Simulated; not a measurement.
C6H14S can be A, `CCCCSCC`, or B, `CC(C)C(C)(C)S`.

Gas-phase electronic energies from the program, PBE0-D4/def2-TZVP geometries. CCSD(T)/CBS is the MP2 limit (def2-TZVPP, def2-QZVPP) plus CCSD(T) − MP2 in def2-TZVPP, frozen cores. Functionals use def2-TZVPP. One conformer a species, not always the lowest.

A:

Z-matrix (Å, degrees):
```
C
C 1 1.520
H 1 1.092 2 111.2
H 1 1.093 2 112.0 3 120.0
H 1 1.094 2 111.0 3 -119.8
C 2 1.525 1 114.1 3 176.0
H 2 1.095 1 109.2 3 54.5
H 2 1.096 1 109.6 3 -61.1
C 6 1.518 2 113.3 1 64.8
H 6 1.095 2 110.0 1 -57.4
H 6 1.094 2 108.7 1 -173.5
S 9 1.804 6 115.0 2 -179.3
H 9 1.094 6 110.8 2 55.6
H 9 1.093 6 110.9 2 -62.5
C 12 1.806 9 102.4 6 -63.8
C 15 1.515 12 114.8 9 -62.1
H 15 1.093 12 109.6 9 63.9
H 15 1.093 12 103.5 9 177.3
H 16 1.092 15 110.9 12 -55.4
H 16 1.094 15 110.5 12 -175.7
H 16 1.092 15 111.6 12 65.0
```

B:

Z-matrix (Å, degrees):
```
C
C 1 1.526
H 1 1.093 2 109.6
H 1 1.094 2 111.6 3 118.4
H 1 1.091 2 112.7 3 -119.6
C 2 1.548 1 112.8 3 -178.9
C 2 1.522 1 109.5 3 -51.5
H 2 1.098 1 107.3 3 65.2
C 6 1.523 2 111.3 1 -51.5
C 6 1.525 2 112.7 1 72.1
S 6 1.840 2 109.9 1 -171.6
H 7 1.094 2 111.2 1 -55.6
H 7 1.091 2 111.6 1 -176.8
H 7 1.092 2 110.1 1 63.1
H 9 1.091 6 110.3 2 -171.4
H 9 1.094 6 111.2 2 -51.5
H 9 1.093 6 110.9 2 68.8
H 10 1.091 6 112.0 2 62.3
H 10 1.092 6 110.3 2 -177.2
H 10 1.093 6 110.2 2 -58.3
H 11 1.343 6 96.6 2 65.3
```

Task: Which is lower in electronic energy at CCSD(T)/CBS, and by how much? (Estimate.)

Result: Computed: B, by 4.1 kcal/mol.

Task: Give E(B) − E(A) in kcal/mol with HF/def2-TZVPP, LDA (SPW92), B2PLYP, ωB97M-V, PBE-D4, CCSD(T)/def2-TZVPP, CCSD/def2-TZVPP. (Estimate.)

Result: The calculation gave: HF/def2-TZVPP 2.3, LDA (SPW92) -5.3, B2PLYP -1.1, ωB97M-V -3.7, PBE-D4 -1.6, CCSD(T)/def2-TZVPP -4.8, CCSD/def2-TZVPP -3.8. The order is the other way round with HF/def2-TZVPP.

Largest T1 diagnostic: 0.009.

From BLYP to BHLYP (50 % exact exchange), in def2-TZVPP and without D4, E(B) − E(A) moves by −2.2 kcal/mol. The D4 term adds −3.3 kcal/mol with B3LYP and −1.8 kcal/mol with PBE0; it sums over pairs of atoms, weighted by their polarisabilities, and B3LYP, whose exchange is more repulsive, gets the larger term.

B3LYP here is the variant with VWN-RPA as its local correlation; programs differ in this.

Wall times of runs on species here (21 atoms): PBE0-D4/def2-TZVPP single point (2 runs), 2.9 to 15 s each; PBE-D4/def2-TZVPP single point (2 runs), 3.8 to 15 s each; B97M-V/def2-TZVPP single point (2 runs), 3.8 to 15 s each; MP2/def2-QZVPP single point (2 runs), 11 to 15 s each; CCSD(T)/def2-TZVPP single point (2 runs), 21 to 31 s each; PBE0-D4/def2-TZVP relaxation (2 runs), 17 to 43 s each. They ran on one NVIDIA H100 GPU, with 2 threads of AMD EPYC 7R13. The hosts and some GPUs were shared with other jobs. The program was a development build.
